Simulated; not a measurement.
Compare A (`B/N=C\OCC`) with its isomer B (`CB[C@@H]1O[C@@H]1N`).

Gas-phase electronic energies from the program, PBE0-D4/def2-TZVP geometries. CBS: MP2 limit from def2 TZ/QZ plus the TZ coupled-cluster correction, frozen cores. Functionals use def2-TZVPP. B3LYP here is the variant with VWN-RPA as its local correlation; programs differ in this. One conformer a species, not always the lowest. Close contacts that the SMILES don't draw, and that count in the energies: N···B 1.74 Å in `CB[C@@H]1O[C@@H]1N`.

Problem. Which isomer does CCSD(T)/CBS put lower? Give the gap. (Best estimate.)

Solution. The program gave: A, by 99.8 kJ/mol.

Problem. Give E(B) − E(A) in kJ/mol with MP2/def2-TZVPP, B3LYP, CCSD/def2-TZVPP, ωB97M-V, B3LYP-D4, PBE-D4, B2PLYP. (An estimate is asked.)

Solution. The program gave: MP2/def2-TZVPP 89.7, B3LYP 144.0, CCSD/def2-TZVPP 104.9, ωB97M-V 99.6, B3LYP-D4 135.6, PBE-D4 102.5, B2PLYP 127.0. None reverses the order clearly.

Largest T1 diagnostic: 0.014.

From PBE to PBE0 (25 % exact exchange), in def2-TZVPP and without D4, E(B) − E(A) moves by −9.8 kJ/mol. The D4 term adds −8.4 kJ/mol with B3LYP and −4.2 kJ/mol with PBE0; it sums over pairs of atoms, weighted by their polarisabilities, and B3LYP, whose exchange is more repulsive, gets the larger term.

Wall times of runs on species here (14 atoms): PBE-D4/def2-TZVPP single point (2 runs), 2.8 to 3.4 s each; CCSD(T)/def2-TZVPP single point (2 runs), 9.7 to 17 min each. They ran on 4 threads of Arm Neoverse V2 or Intel Xeon Platinum 8488C. The hosts were shared with other jobs. The program was a development build.
